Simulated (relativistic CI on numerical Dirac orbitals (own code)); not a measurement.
## Energy levels of No⁴⁸⁺

Calculated at this level of theory: Dirac-Coulomb-Breit CI, orbitals from a KLI potential per configuration, QED by a radiative potential, unscaled Slater integrals (own radial code, finite nucleus).

Configurations in the expansion (outside the closed core [Ar] 3d10 4p6): 4s²4d¹⁰4f⁸, 4s²4d⁹4f⁹, 4s²4d⁸4f¹⁰, 4s²4d¹⁰4f⁷5s, 4s²4d¹⁰4f⁶5s², 4s4d¹⁰4f⁹, 4s²4d¹⁰4f⁷6s, 4d¹⁰4f¹⁰, 4s²4d¹⁰4f⁷7s, 4s4d¹⁰4f⁷5s². Levels of other configurations are missing.

| No. | Configuration | Term | J | E (cm⁻¹) | % | Landé g | Lifetime (s) | jj configuration (%) |
| --- | --- | --- | --- | --- | --- | --- | --- | --- |
| 41 | 4s²4d¹⁰4f⁸ | ⁵L | 10 | 374860 | 42 | 1.052 | 8.15e-06 | 4f5/2^4 4f7/2^4 (96) |
| 42 | 4s²4d¹⁰4f⁸ | ⁵L | 9 | 377359 | 53 | 1.086 | 8.84e-06 | 4f5/2^4 4f7/2^4 (93) |
| 43 | 4s²4d¹⁰4f⁸ | ⁵L | 8 | 380209 | 43 | 1.098 | 9.72e-06 | 4f5/2^4 4f7/2^4 (95) |
| 44 | 4s²4d¹⁰4f⁸ | ⁵D | 3 | 380624 | 18 | 1.132 | 3.89e-06 | 4f5/2^4 4f7/2^4 (81) |
| 45 | 4s²4d¹⁰4f⁸ | ³H | 4 | 382469 | 20 | 1.003 | 6.19e-06 | 4f5/2^4 4f7/2^4 (66) |
| 46 | 4s²4d¹⁰4f⁸ | ³F | 2 | 384689 | 35 | 0.965 | 1.19e-04 | 4f5/2^5 4f7/2^3 (76) |
| 47 | 4s²4d¹⁰4f⁸ | ⁵H | 6 | 392565 | 39 | 1.108 | 5.67e-06 | 4f5/2^4 4f7/2^4 (92) |
| 48 | 4s²4d¹⁰4f⁸ | ³G | 4 | 394833 | 25 | 0.989 | 8.22e-06 | 4f5/2^4 4f7/2^4 (51) |
| 49 | 4s²4d¹⁰4f⁸ | ³F | 3 | 394874 | 28 | 0.952 | 6.21e-05 | 4f5/2^5 4f7/2^3 (71) |
| 50 | 4s²4d¹⁰4f⁸ | ⁵G | 5 | 397210 | 17 | 1.049 | 7.92e-06 | 4f5/2^4 4f7/2^4 (69) |
| 51 | 4s²4d¹⁰4f⁸ | ³O | 12 | 402708 | 65 | 1.047 | 1.93e+00 | 4f5/2^4 4f7/2^4 (99) |
| 52 | 4s²4d¹⁰4f⁸ | ³N | 11 | 403331 | 54 | 1.045 | 3.32e-05 | 4f5/2^4 4f7/2^4 (100) |
| 53 | 4s²4d¹⁰4f⁸ | ³H | 5 | 404437 | 27 | 1.023 | 7.59e-06 | 4f5/2^4 4f7/2^4 (56) |
| 54 | 4s²4d¹⁰4f⁸ | ⁵I | 8 | 408819 | 27 | 1.057 | 7.04e-06 | 4f5/2^4 4f7/2^4 (96) |
| 55 | 4s²4d¹⁰4f⁸ | ⁵K | 9 | 410866 | 42 | 1.064 | 6.81e-06 | 4f5/2^4 4f7/2^4 (98) |
| 56 | 4s²4d¹⁰4f⁸ | ³F | 4 | 411099 | 25 | 1.168 | 5.95e-06 | 4f5/2^4 4f7/2^4 (80) |
| 57 | 4s²4d¹⁰4f⁸ | ⁵G | 6 | 414128 | 22 | 1.061 | 5.98e-06 | 4f5/2^4 4f7/2^4 (95) |
| 58 | 4s²4d¹⁰4f⁸ | ⁵H | 3 | 414760 | 34 | 0.820 | 6.32e-06 | 4f5/2^4 4f7/2^4 (91) |
| 59 | 4s²4d¹⁰4f⁸ | ⁵I | 7 | 416604 | 38 | 1.086 | 8.48e-06 | 4f5/2^4 4f7/2^4 (94) |
| 60 | 4s²4d¹⁰4f⁸ | ⁵G | 2 | 417422 | 36 | 0.928 | 4.94e-06 | 4f5/2^4 4f7/2^4 (90) |
| 61 | 4s²4d¹⁰4f⁸ | ⁵D | 1 | 424432 | 34 | 1.579 | 5.45e-06 | 4f5/2^4 4f7/2^4 (86) |
| 62 | 4s²4d¹⁰4f⁸ | ⁵I | 5 | 426151 | 26 | 1.017 | 5.63e-06 | 4f5/2^4 4f7/2^4 (92) |
| 63 | 4s²4d¹⁰4f⁸ | ³M | 10 | 428057 | 70 | 1.066 | 4.44e-05 | 4f5/2^4 4f7/2^4 (99) |
| 64 | 4s²4d¹⁰4f⁸ | ⁵G | 4 | 433329 | 26 | 1.082 | 4.17e-06 | 4f5/2^4 4f7/2^4 (94) |
| 65 | 4s²4d¹⁰4f⁸ | ⁵P | 3 | 434891 | 25 | 1.235 | 6.98e-06 | 4f5/2^4 4f7/2^4 (85) |
| 66 | 4s²4d¹⁰4f⁸ | ⁵F | 1 | 435836 | 26 | 1.094 | 4.58e-06 | 4f5/2^4 4f7/2^4 (79) |
| 67 | 4s²4d¹⁰4f⁸ | ⁵H | 7 | 438485 | 34 | 1.117 | 8.34e-06 | 4f5/2^4 4f7/2^4 (97) |
| 68 | 4s²4d¹⁰4f⁸ | ³K | 8 | 441572 | 45 | 1.040 | 2.09e-05 | 4f5/2^4 4f7/2^4 (99) |
| 69 | 4s²4d¹⁰4f⁸ | ⁵F | 2 | 442473 | 26 | 1.271 | 5.40e-06 | 4f5/2^4 4f7/2^4 (90) |
| 70 | 4s²4d¹⁰4f⁸ | ³H | 6 | 444321 | 18 | 1.042 | 9.30e-06 | 4f5/2^4 4f7/2^4 (92) |
| 71 | 4s²4d¹⁰4f⁸ | ⁵H | 5 | 447506 | 23 | 1.052 | 1.01e-05 | 4f5/2^4 4f7/2^4 (86) |
| 72 | 4s²4d¹⁰4f⁸ | ³H | 4 | 451243 | 22 | 1.054 | 7.64e-06 | 4f5/2^4 4f7/2^4 (85) |
| 73 | 4s²4d¹⁰4f⁸ | ³K | 7 | 453357 | 31 | 1.033 | 1.10e-05 | 4f5/2^4 4f7/2^4 (97) |
| 74 | 4s²4d¹⁰4f⁸ | ³L | 9 | 453386 | 39 | 1.042 | 6.15e-05 | 4f5/2^4 4f7/2^4 (96) |
| 75 | 4s²4d¹⁰4f⁸ | ³I | 6 | 457030 | 30 | 1.020 | 2.03e-05 | 4f5/2^4 4f7/2^4 (93) |
| 76 | 4s²4d¹⁰4f⁸ | ³K | 8 | 459673 | 40 | 1.074 | 8.21e-06 | 4f5/2^4 4f7/2^4 (91) |
| 77 | 4s²4d¹⁰4f⁸ | ³I | 7 | 461922 | 24 | 1.041 | 1.11e-05 | 4f5/2^4 4f7/2^4 (92) |
| 78 | 4s²4d¹⁰4f⁸ | ³H | 5 | 466640 | 31 | 1.020 | 1.29e-05 | 4f5/2^4 4f7/2^4 (89) |
| 79 | 4s²4d¹⁰4f⁸ | ³F | 2 | 468748 | 59 | 0.926 | 1.33e-05 | 4f5/2^4 4f7/2^4 (95) |
| 80 | 4s²4d¹⁰4f⁸ | ¹I | 6 | 471388 | 23 | 1.018 | 6.52e-06 | 4f5/2^4 4f7/2^4 (94) |
| 81 | 4s²4d¹⁰4f⁸ | ³H | 4 | 476414 | 36 | 1.002 | 1.24e-05 | 4f5/2^4 4f7/2^4 (93) |
| 82 | 4s²4d¹⁰4f⁸ | ⁵G | 3 | 476844 | 25 | 1.102 | 5.54e-06 | 4f5/2^4 4f7/2^4 (83) |
| 83 | 4s²4d¹⁰4f⁸ | ⁵H | 5 | 477226 | 27 | 1.050 | 7.48e-06 | 4f5/2^4 4f7/2^4 (88) |
| 84 | 4s²4d¹⁰4f⁸ | ³P | 0 | 485963 | 50 |  | 8.93e-05 | 4f5/2^4 4f7/2^4 (88) |
| 85 | 4s²4d¹⁰4f⁸ | ³G | 3 | 486568 | 36 | 0.973 | 1.71e-05 | 4f5/2^4 4f7/2^4 (85) |

Energies count from the lowest computed level; lifetimes are radiative, by E1, M1, E2, M2 decay to levels of this space only. Filled j subshells are mostly left out of the jj labels.

The mean weight of the leading LS term, summed over parents, in these 45 levels is 34 %, and that of the leading jj configuration (from the same eigenvectors) 88 %, so jj coupling describes them better and the LS labels are nominal.

At this charge energies of transitions that change n are usually good to better than 1 %, and those within a shell (Δn = 0) to a few per cent.

LS names give the leading component of a level, which can be under half, so a name can repeat, a term be missing and a line seem to break the LS rules.

Cost: the run behind this needed 17 s of wall time on one thread (processor not recorded).
